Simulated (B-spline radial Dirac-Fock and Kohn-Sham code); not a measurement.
## Magnetic form factor of the 4d shell of Th⁵⁰⁺

System: the Th⁵⁰⁺ ion, configuration [Kr] 4d4.

Calculated with a radial B-spline solver, using Dirac-Fock densities. ⟨j_K⟩ is the integral of the 4d radial density with the spherical Bessel function j_K(4πsr), s = sin θ/λ.

```csv
s (Å⁻¹),⟨j0⟩,⟨j2⟩,⟨j4⟩
0,1.0000,0.0000,0.0000
0.05,0.9979,0.0009,0.0000
0.1,0.9915,0.0034,0.0000
0.15,0.9810,0.0076,0.0000
0.2,0.9664,0.0134,0.0001
0.25,0.9479,0.0206,0.0002
0.3,0.9257,0.0293,0.0003
0.35,0.9001,0.0392,0.0006
0.4,0.8713,0.0502,0.0010
0.45,0.8397,0.0621,0.0015
0.5,0.8054,0.0747,0.0023
0.6,0.7308,0.1015,0.0045
0.7,0.6503,0.1289,0.0078
0.8,0.5668,0.1554,0.0125
0.9,0.4833,0.1798,0.0186
1,0.4022,0.2006,0.0261
1.1,0.3259,0.2172,0.0350
1.2,0.2561,0.2287,0.0450
1.4,0.1405,0.2361,0.0670
1.6,0.0602,0.2236,0.0892
```

Radial moments of the shell: ⟨r²⟩ = 0.1158, ⟨r⁴⟩ = 0.01954, ⟨r⁶⟩ = 0.004312 in powers of bohr.
